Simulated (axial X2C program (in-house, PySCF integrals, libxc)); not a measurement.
# What spin–orbit coupling does to NhBr

All values were computed with an axial X2C code built on PySCF integrals. Spin-free means the one-electron spin-free X2C Hamiltonian; two-component (2c) means X2C with spin–orbit coupling and atomic mean-field two-electron Coulomb and Gaunt terms, so the difference of the two also holds small scalar two-electron terms. Basis: Nh dyall-cv3z [14s16p11d8f1g], Br dyall-cv3z [8s9p6d4f1g] (cores contracted in-house); Gaussian nuclei, density fitting, unrestricted open shells. Masses: Nh 286 u (mass number), Br 78.918 u.

Spin-free state: M_S = 0, Λ = 0 (closed shell); fragments Nh + Br.

| level | Re (Å) | ωe (cm⁻¹) | De (eV) | μ (D) |
| --- | --- | --- | --- | --- |
| PBE0 | 2.761 | 172.0 | 3.960 | -6.03 |
| HF | 2.834 | 157.3 | 2.846 | -7.46 |
| MP2 | 2.749 | 177.7 | 3.967 | n/a |
| CCSD | 2.785 | 169.7 | 3.783 | n/a |
| CCSD(T) | 2.776 | 172.1 | n/a | n/a |
| PBEsol | 2.738 | 176.0 | 4.279 | -5.39 |

Correlated methods: 20 electrons correlated (number of frozen shells: Nh 6 s, 5 p, 3 d, 2 f; Br 3 s, 2 p, 1 d), 264 virtual spin orbitals or spinors in MP2, 110 natural virtuals in coupled cluster.

Dipoles are positive if Br is the positive end.

Two-component determinant lowest at the distance of the search:

Ω = 0 (closed shell); fragments Nh + Br.

```csv
level,Re (Å),ωe (cm⁻¹),De (eV),μ (D)
PBE0,2.681,178.5,2.190,-3.84
HF,2.704,172.6,0.674,-4.70
MP2,2.679,187.0,2.181,n/a
CCSD,2.698,179.6,1.883,n/a
CCSD(T),2.697,180.6,n/a,n/a
PBEsol,2.675,178.4,2.657,-3.48
```

Question: From the two tables, how do the constants change at the CCSD(T) level (2c against spin-free)?

Answer: At the CCSD(T) level Re goes down by 0.079 Å and ωe rises by 8.5 cm⁻¹.

The state is a single determinant with fixed occupations, the lowest that a limited PBE0 search found. The closed shell is kept restricted, so the energy runs too high when the bond is stretched far. De is counted from the lowest determinant-based energies of the atoms at the same level, without counterpoise correction. De is not given where an atomic determinant may have missed its ground term or J level, or where the truncated virtual space spoils (T). Coupled cluster ran in a truncated set of natural virtual spinors; the MP2 energy of the rest was added. (T) has no such correction and the atoms are truncated less, which lowers De at CCSD(T) by a hundredth of an eV or more. The functionals have no current-density term, which raises determinants with orbital currents, atoms included.

Timing: 10 timed runs behind this (inputs of 2 atoms) took 3.6 s to 2.3 min of wall time each (median 12 s), on one thread of Arm Neoverse V2. The hosts were shared with other jobs, which can slow a run.
